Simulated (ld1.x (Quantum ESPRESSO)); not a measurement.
**Pseudopotential generation for Pu (Z = 94): TM semilocal, LDA (PZ), scalar-relativistic.**

- Element: plutonium (Pu)
- Generator: ld1.x (Quantum ESPRESSO) 7.5
- Type: norm-conserving Troullier–Martins (semilocal form)
- Functional: LDA (PZ)
- Relativity: scalar-relativistic
- Frozen core: [Xe] 4f14 5d10
- Valence charge: 16
- Reference configuration: 5f6 6s2 6p6 6d0 7s2 7p0
- Partial waves: 6p (bound): rc 2.15 bohr; 6d (bound, empty): rc 4.05 bohr; 5f (bound): rc 1.30 bohr; 6s (bound): rc 1.80 bohr
- Local potential: the s channel
- Core correction: Bessel-smoothed model core, default radius (core density twice the valence density)

Occupied shells without a wave of their own: 7s. They enter only through the test configuration that unscreens the potential, and ld1.x also counts them in the model core charge.

All-electron outer shells of the reference configuration (LDA (PZ), scalar-relativistic, ld1.x):

```csv
shell,level (eV),outermost node (bohr),outermost maximum (bohr)
5p,-222.98,0.39,0.67
5d,-106.01,0.41,0.76
6s,-49.25,0.75,1.29
6p,-22.54,0.85,1.56
7s,-4.04,1.69,3.43
5f,-2.13,0.42,0.99
6d,-1.49,1.03,2.48
7p,-1.03,2.18,5.11
```

Q: Estimate the cutoffs (Ry, on a coarse ladder) from which the occupation-weighted sum of valence levels, in a spherical-Bessel basis at the reference potential, stays within 10 and 1 mRy of its value at 400 Ry.

A: 140 Ry and 160 Ry.

Q: Which valence shell sets the plane-wave cutoff?

A: 5f: its level needs 140 Ry to come within 1 mRy, against 70 Ry for 6s.

Its largest configuration-test error is -2480 meV (5f4 6s2 6p6 6d0 7s0 7p0), which is poor. 1 of 9 tests not solved or not reliable. Not counted: 5f6 6s2 6p6 6d0 7s0 7p1 (solver errors, printed error -3.2 eV).

ld1.x takes every shell without a wave as core, so the model core holds the 7s electrons as well and exchange and correlation see them twice. This cancels in the reference configuration, but the file is broken for other ones, and its errors say nothing about a proper core correction.

Run time: the run behind this took 4 s on one thread (processor not recorded).
